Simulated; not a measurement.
Reactions of CH₄BClFGa, SMILES `FC[B](Cl)[GaH2]`.

Gas-phase electronic energies from the program, PBE0-D4/def2-TZVP geometries. CCSD(T)/CBS adds triple-zeta CCSD(T) − MP2 to the extrapolated MP2 energy (def2 sets, frozen cores). This one scheme is used for every species. For Ga outer-core shells are correlated without core-valence functions, which leaves a few kJ/mol of doubt a bond. Scalar relativity is left out up to krypton. Each species was taken in one conformer, which may not be the lowest.

Order these by ΔE at CCSD(T)/CBS, lowest first. (Best estimate.)
A. `FC[B](Cl)[GaH2]` + `C=CF` → `F/C=C\CF` + `Cl[BH][GaH2]`
B. `FC[B](Cl)[GaH2]` + `O=C(S)O[SiH3]` → `O=[C](S)[GaH2]` + `FCB(Cl)O[SiH3]`
C. `FC[B](Cl)[GaH2]` + `C=N` → `Cl[BH][GaH2]` + `N=CCF`
D. `FC[B](Cl)[GaH2]` + `[CH3][Al]([Cl])[O][SiH3]` → `FCB(Cl)O[SiH3]` + `[CH3][Al]([Cl])[GaH2]`
E. `FC[B](Cl)[GaH2]` + `NB1CS1` → `[GaH2][NH]B1CS1` + `FCBCl`
F. `FC[B](Cl)[GaH2]` + `OBO` → `OBOCF` + `Cl[BH][GaH2]`
G. `FC[B](Cl)[GaH2]` + CH₃SH → `C[S][GaH2]` + `FCBCl`
H. `FC[B](Cl)[GaH2]` + `O=C(O)O` → `OB(Cl)CF` + `O=[C](O)[GaH2]`

B (-131.6 kJ/mol), H (-123.4 kJ/mol), G (-104.9 kJ/mol), E (-62.1 kJ/mol), D (-2.3 kJ/mol), C (+23.5 kJ/mol), A (+38.1 kJ/mol), F (+64.7 kJ/mol).

Largest T1 diagnostic: 0.017, for `O=[C](O)[GaH2]`.

Wall-clock times of runs on species here: PBE0-D4/def2-TZVP vibrational analysis (18 runs), 7.5 s to 5.1 min each. They ran on 2 to 4 threads of various AMD EPYC, Arm Neoverse and Intel Xeon processors (where recorded), plus one NVIDIA H100 GPU for 2 of the runs. Some shared hosts and GPUs; development build.
